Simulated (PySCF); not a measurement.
Na₂ (SMILES [Na][Na]), singlet, geometry from GFN2-xTB (such geometries of metal compounds can be far from the true shape).

Here is a job for PySCF.
```python
from pyscf import gto, scf, dft

mol = gto.M(
    atom='''
Na   -0.000000   -0.000000   -1.366341
Na    0.000000    0.000000    1.366341
''',
    basis='cc-pvtz',
    charge=0,
    spin=0,
    verbose=4,
)

mf = dft.RKS(mol)
mf.xc = 'm062x'
mf.kernel()
```

Q: Give the nuclear repulsion energy at the level M062X/cc-pVTZ (PySCF).

A: 23.4314 Eh

Q: Predict the HOMO energy from M062X/cc-pVTZ.

A: -4.27 eV

Q: What is the computed number of basis functions (M062X/cc-pVTZ)?

A: 68

Q: What total energy does M062X/cc-pVTZ give?

A: -324.5375 Eh
